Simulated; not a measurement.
Values are calculated unless marked as measured or tabulated.
The holmium ion Ho+, configuration [Kr] 4d10 4f11 5s2 5p5 6s1 6p1 (not the ground configuration). Level of theory: scalar-relativistic Kohn-Sham, r2SCAN, spin-polarised, spherical densities, finite nucleus; open shells are filled with parallel spins first (spin-orbit coupling, left out, can overturn this in heavy ions); meta-GGA in the generalised Kohn-Sham scheme; Fermi nuclear charge, rms radius 5.2022 fm (a radial shooting solver on a logarithmic mesh with Libxc functionals).

X-ray form factor f0, the Fourier transform of the density (f0(0) = 66):

sin(theta)/lambda (1/angstrom)  f0 (electrons)
0.05                                    64.860
0.1                                     62.179
0.15                                    59.037
0.2                                     55.809
0.25                                    52.523
0.3                                     49.247
0.4                                     43.152
0.5                                     37.984
0.6                                     33.670
0.8                                     26.913
1                                       22.123
1.25                                    18.275
1.5                                     15.855
2                                       12.338

Time and hardware: the run behind this took 0.26 s of wall time on one thread (processor not recorded).
